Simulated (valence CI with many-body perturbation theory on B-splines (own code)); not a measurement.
## Fl CX: electric-dipole lines

Method: configuration interaction combined with many-body perturbation theory (CI+MBPT): three valence electrons over a frozen Dirac-Fock core [He], a basis of 11 s, 11 p, 10 d, 8 f, 5 g, 2 h functions for each j, with the one-electron correlation potential Σ1 (screened to all orders), the two-electron term Σ2, the three-electron term Σ3, Breit, model QED; selected single and double excitations, second order for the rest, scaled by the run's own slope (own B-spline code, finite nucleus).

The last digits are not significant, and no measured levels were compared; by estimate large intervals hold to a few tenths of a per cent, small ones and those within an open d or f shell to about a per cent. The start configuration was taken from a lighter ion of the sequence.

Lines 201 to 250 of 600 in falling wavelength, among levels below 3804.9 Ry, chosen from the strongest by gf and those to the six lowest levels. Wavelengths and rates use the calculated energies. Electric multipoles are in the length gauge, E1 and E2 with the static RPA response of the core. Weak lines are less certain than strong ones. Lines between different terms over intervals too small for the method are left out, as are lines whose strength nearly cancels.

Levels are named by their leading jj configuration (3d3/2^4 stands for four electrons in 3d with j = 3/2), which in mixed levels can hold well under half, so a name can repeat and another be missing. Letters in brackets count levels of one name in rising energy.

```
λ vac (nm)                          Upper                          Lower   A (s⁻¹)  log gf  Branch %
    0.3248  (2p1/2 2p3/2 3p3/2) J=1/2 [a]         (2p1/2 2p3/2 3s) J=1/2  9.96e+13   -0.50       4.0
    0.3241     (2s 2p3/2 3d3/2) J=5/2 [a]     (2s 2p3/2 3p1/2) J=3/2 [a]  6.07e+13   -0.24       0.5
    0.3239     (2s 2p3/2 3p3/2) J=3/2 [a]        (2s 2p3/2 3s) J=3/2 [a]  1.43e+14   -0.05      10.2
    0.3235      (2p1/2 2p3/2 3p3/2) J=7/2         (2p1/2 2p3/2 3s) J=5/2  1.81e+14    0.36       7.5
    0.3234     (2s 2p3/2 3d3/2) J=5/2 [a]         (2s 2p3/2 3p1/2) J=5/2  6.37e+13   -0.22       0.5
    0.3232          (2p1/2^2 3d3/2) J=3/2          (2p1/2^2 3p1/2) J=1/2  1.37e+14   -0.07       6.3
    0.3232  (2p1/2 2p3/2 3p3/2) J=5/2 [a]     (2p1/2 2p3/2 3s) J=3/2 [a]  1.76e+14    0.22       6.6
    0.3232     (2s 2p3/2 3d3/2) J=3/2 [b]     (2s 2p3/2 3p1/2) J=3/2 [b]  5.40e+13   -0.47       0.4
    0.3232             (2s^2 3d3/2) J=3/2             (2s^2 3p1/2) J=1/2  1.24e+14   -0.11       1.0
    0.3229     (2s 2p3/2 3d3/2) J=3/2 [b]         (2s 2p3/2 3p1/2) J=1/2  6.93e+13   -0.36       0.5
    0.3229     (2s 2p3/2 3d3/2) J=3/2 [a]     (2s 2p3/2 3p1/2) J=3/2 [a]  1.07e+14   -0.17       0.8
    0.3228     (2s 2p3/2 3p3/2) J=5/2 [b]        (2s 2p3/2 3s) J=3/2 [b]  1.68e+14    0.20       6.2
    0.3227     (2s 2p3/2 3d3/2) J=5/2 [b]     (2s 2p3/2 3p1/2) J=3/2 [b]  1.30e+14    0.09       1.0
    0.3226         (2s 2p3/2 3d3/2) J=7/2         (2s 2p3/2 3p1/2) J=5/2  9.82e+13    0.09       0.8
    0.3217          (2p1/2^2 3p3/2) J=3/2             (2p1/2^2 3s) J=1/2  1.85e+14    0.06      15.0
    0.3217     (2s 2p1/2 3d3/2) J=3/2 [a]     (2s 2p1/2 3p1/2) J=1/2 [a]  1.29e+14   -0.10       3.4
    0.3216     (2s 2p1/2 5g7/2) J=7/2 [b]         (2s 2p3/2 3p1/2) J=5/2  6.56e+13   -0.09       7.9
    0.3214     (2s 2p3/2 3d3/2) J=1/2 [a]     (2s 2p3/2 3p1/2) J=3/2 [a]  1.38e+14   -0.37       1.2
    0.3213  (2p1/2 2p3/2 3d3/2) J=5/2 [a]      (2p1/2 2p3/2 3p1/2) J=5/2  3.77e+13   -0.46       1.4
    0.3213         (2s 2p3/2 3d3/2) J=7/2     (2s 2p1/2 4f5/2) J=5/2 [b]  3.49e+13   -0.36       0.3
    0.3212         (2s 2p1/2 3d3/2) J=5/2         (2s 2p1/2 3p1/2) J=3/2  1.38e+14    0.11       7.2
    0.3212  (2p1/2 2p3/2 3d3/2) J=5/2 [a]  (2p1/2 2p3/2 3p1/2) J=3/2 [a]  1.00e+14   -0.03       3.8
    0.3211     (2s 2p3/2 3p3/2) J=5/2 [a]        (2s 2p3/2 3s) J=3/2 [a]  7.69e+13   -0.15       6.3
    0.3209     (2s 2p3/2 3d3/2) J=1/2 [b]         (2s 2p3/2 3p1/2) J=1/2  1.11e+14   -0.46       0.8
    0.3207         (2s 2p3/2 3p3/2) J=7/2            (2s 2p3/2 3s) J=5/2  1.90e+14    0.37      75.7
    0.3206  (2p1/2 2p3/2 3d3/2) J=3/2 [a]  (2p1/2 2p3/2 3p1/2) J=3/2 [a]  4.62e+13   -0.55       0.8
    0.3205         (2s 2p1/2 5g7/2) J=5/2         (2s 2p1/2 4f5/2) J=3/2  5.49e+14    0.71      80.9
    0.3205  (2p1/2 2p3/2 3d3/2) J=3/2 [a]      (2p1/2 2p3/2 3p1/2) J=1/2  7.77e+13   -0.32       1.3
    0.3204          (2p1/2^2 5g7/2) J=7/2          (2p1/2^2 4f5/2) J=5/2  6.20e+14    0.88      92.9
    0.3204     (2s 2p1/2 5g7/2) J=7/2 [a]     (2s 2p1/2 4f5/2) J=5/2 [a]  6.18e+14    0.88      89.4
    0.3203      (2p1/2 2p3/2 3d3/2) J=7/2      (2p1/2 2p3/2 3p1/2) J=5/2  1.40e+14    0.24       6.6
    0.3203             (2s^2 5g7/2) J=7/2             (2s^2 4f5/2) J=5/2  6.20e+14    0.88      93.0
    0.3203         (2s 2p1/2 5g7/2) J=5/2     (2s 2p1/2 4f5/2) J=5/2 [b]  6.12e+13   -0.25       9.0
    0.3203  (2p1/2 2p3/2 3p3/2) J=5/2 [b]     (2p1/2 2p3/2 3s) J=3/2 [b]  9.08e+13   -0.08       3.8
    0.3203     (2s 2p1/2 5g7/2) J=7/2 [b]     (2s 2p1/2 4f5/2) J=5/2 [b]  4.98e+14    0.79      59.9
    0.3202         (2s 2p1/2 5g7/2) J=9/2         (2s 2p1/2 4f5/2) J=7/2  6.21e+14    0.98      93.2
    0.3202     (2s 2p1/2 5g7/2) J=7/2 [b]         (2s 2p1/2 4f5/2) J=7/2  5.02e+13   -0.21       6.0
    0.3201  (2p1/2 2p3/2 3p3/2) J=3/2 [b]         (2p1/2 2p3/2 3s) J=1/2  6.92e+13   -0.37       2.6
    0.3200     (2s 2p3/2 3p3/2) J=1/2 [a]        (2s 2p3/2 3s) J=3/2 [a]  1.53e+14   -0.33       6.7
    0.3199         (2s 2p1/2 5f7/2) J=5/2         (2s 2p1/2 4d5/2) J=3/2  3.33e+14    0.49      29.8
    0.3199          (2p1/2^2 5f7/2) J=7/2          (2p1/2^2 4d5/2) J=5/2  3.77e+14    0.67      33.9
    0.3198     (2s 2p3/2 3p3/2) J=3/2 [b]        (2s 2p3/2 3s) J=3/2 [b]  8.52e+13   -0.28       3.4
    0.3198     (2s 2p1/2 5f7/2) J=7/2 [b]     (2s 2p1/2 4d5/2) J=5/2 [b]  3.43e+14    0.62      31.0
    0.3197         (2s 2p1/2 5f7/2) J=5/2     (2s 2p1/2 4d5/2) J=5/2 [b]  4.05e+13   -0.43       3.6
    0.3196     (2s 2p1/2 5f7/2) J=7/2 [a]     (2s 2p1/2 4d5/2) J=5/2 [a]  3.73e+14    0.66      33.8
    0.3196     (2s 2p1/2 3d3/2) J=3/2 [b]         (2s 2p1/2 3p1/2) J=3/2  5.96e+13   -0.44       0.4
    0.3194     (2s 2p1/2 3p3/2) J=3/2 [a]        (2s 2p1/2 3s) J=1/2 [a]  1.69e+14    0.01      30.7
    0.3193             (2s^2 5f7/2) J=7/2             (2s^2 4d5/2) J=5/2  3.75e+14    0.66      34.4
    0.3193         (2s 2p1/2 5f7/2) J=9/2         (2s 2p1/2 4d5/2) J=7/2  3.78e+14    0.76      34.4
    0.3192     (2s 2p1/2 5f7/2) J=7/2 [b]         (2s 2p1/2 4d5/2) J=7/2  3.09e+13   -0.42       2.8
```

**Question.** How does gf follow from A for the line at 0.3197 nm?

**Answer.** gf = 1.4992 × (2J+1)_upper × A / σ², with σ = 31277805 cm⁻¹ and 2J+1 = 6: gf = 0.372.

Timing: the run behind this took 2.1 min of wall time on one thread of Arm Neoverse V1. The host was shared with other jobs.
